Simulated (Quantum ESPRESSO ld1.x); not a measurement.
The run below uses ld1.x (Quantum ESPRESSO 7.5).

```
 &input
    zed=93.0,
    iswitch=1,
    rel=1,
    dft='RXC-VWN',
    config='[Xe] 4f14 6s0 5d0',
    verbosity='high',
    prefix='ld1',
    max_out_wfc=37,
    file_charge='ld1.rho',
 /
```

Command: `OMP_NUM_THREADS=1 ld1.x < ld1.in > ld1.out`

It prints:

```
     Program LD1 v.7.5 starts

     --------------------------- All-electron run ----------------------------

     scalar relativistic calculation

     atomic number is 93.00
     dft =RXC-VWN   lsd =0 sic =0 latt =0  beta=0.20 tr2=1.0E-14
     Exchange-correlation= RXC-VWN
                           (   3   2   0   0   0   0   0)
     mesh =2143 r(mesh) =  99.82319 a.u. xmin = -8.00 dx = 0.00800
     1 Ry =  13.60569312 eV, c = 137.03599908

     n l     nl                  e(Ry)          e(Ha)          e(eV)
     1 0     1S 1( 2.00)   -8742.898043568   -4371.449021784-118953.1877864
     2 0     2S 1( 2.00)   -1680.587623363    -840.293811681 -22865.5594698
     2 1     2P 1( 6.00)   -1400.607704631    -700.303852315 -19056.2386149
     3 0     3S 1( 2.00)    -460.058738297    -230.029369148  -6259.4180118
     3 1     3P 1( 6.00)    -382.435072459    -191.217536230  -5203.2942354
     4 0     4S 1( 2.00)    -150.759097601     -75.379548800  -2051.1820175
     4 1     4P 1( 6.00)    -125.216383355     -62.608191678  -1703.6556859
     3 2     3D 1(10.00)    -316.474220968    -158.237110484  -4305.8511318
     5 0     5S 1( 2.00)     -65.181612586     -32.590806293   -886.8410181
     5 1     5P 1( 6.00)     -56.307241799     -28.153620900   -766.0990525
     4 2     4D 1(10.00)    -100.004089501     -50.002044751  -1360.6249528
     4 3     4F 1(14.00)     -73.393086140     -36.696543070   -998.5638074
     6 0     6S 1( 0.00)     -36.463912406     -18.231956203   -496.1168023
     5 2     5D 1( 0.00)     -46.810306150     -23.405153075   -636.8866605

     final scf error:  8.9E-16 reached in  30 iterations

     Etot =  -56889.531673 Ry,  -28444.765837 Ha, -774021.509859 eV

     Ekin =   67103.057649 Ry,   33551.528825 Ha,  912983.609987 eV
     Encl = -141143.348208 Ry,  -70571.674104 Ha,-1920353.082064 eV
     Eh   =   17903.397751 Ry,    8951.698876 Ha,  243588.135663 eV
     Exc  =    -752.638866 Ry,    -376.319433 Ha,  -10240.173446 eV

     normalization and overlap integrals

     s(1S/1S) =  1.000000  <r> =   0.0135  <r2> =    0.0003  r(max) =   0.0080
     s(1S/2S) = -0.055330
     s(1S/3S) = -0.024206
     s(1S/4S) = -0.012383
     s(1S/5S) = -0.006660
     s(1S/6S) = -0.004260
     s(2S/2S) =  1.000000  <r> =   0.0566  <r2> =    0.0038  r(max) =   0.0476
     s(2S/3S) = -0.015981
     s(2S/4S) = -0.007768
     s(2S/5S) = -0.004125
     s(2S/6S) = -0.002628
     s(2P/2P) =  1.000000  <r> =   0.0529  <r2> =    0.0034  r(max) =   0.0409
     s(2P/3P) = -0.012000
     s(2P/4P) = -0.005573
     s(2P/5P) = -0.002939
     s(3S/3S) =  1.000000  <r> =   0.1459  <r2> =    0.0244  r(max) =   0.1347
     s(3S/4S) = -0.005786
     s(3S/5S) = -0.002946
     s(3S/6S) = -0.001854
     s(3P/3P) =  1.000000  <r> =   0.1502  <r2> =    0.0262  r(max) =   0.1380
     s(3P/4P) = -0.004749
     s(3P/5P) = -0.002400
     s(4S/4S) =  1.000000  <r> =   0.3142  <r2> =    0.1113  r(max) =   0.2998
     s(4S/5S) = -0.002170
     s(4S/6S) = -0.001315
     s(4P/4P) =  1.000000  <r> =   0.3380  <r2> =    0.1296  r(max) =   0.3196
     s(4P/5P) = -0.001810
     s(3D/3D) =  1.000000  <r> =   0.1365  <r2> =    0.0218  r(max) =   0.1130
     s(3D/4D) = -0.003509
     s(3D/5D) = -0.001699
     s(5S/5S) =  1.000000  <r> =   0.6202  <r2> =    0.4282  r(max) =   0.6062
     s(5S/6S) = -0.000931
     s(5P/5P) =  1.000000  <r> =   0.6773  <r2> =    0.5119  r(max) =   0.6619
     s(4D/4D) =  1.000000  <r> =   0.3486  <r2> =    0.1395  r(max) =   0.3222
     s(4D/5D) = -0.001434
     s(4F/4F) =  1.000000  <r> =   0.3396  <r2> =    0.1340  r(max) =   0.2768
     s(6S/6S) =  1.000000  <r> =   1.0585  <r2> =    1.2441  r(max) =   1.0783
     s(5D/5D) =  1.000000  <r> =   0.7369  <r2> =    0.6095  r(max) =   0.7171

     ------------------------ End of All-electron run ------------------------
```

Run on one thread of a shared host, so times are rough (Intel(R) Xeon(R) Processor @ 2.60GHz): 0.57 s of CPU time, 1.4 s wall, 30 iterations on 2143 mesh points.
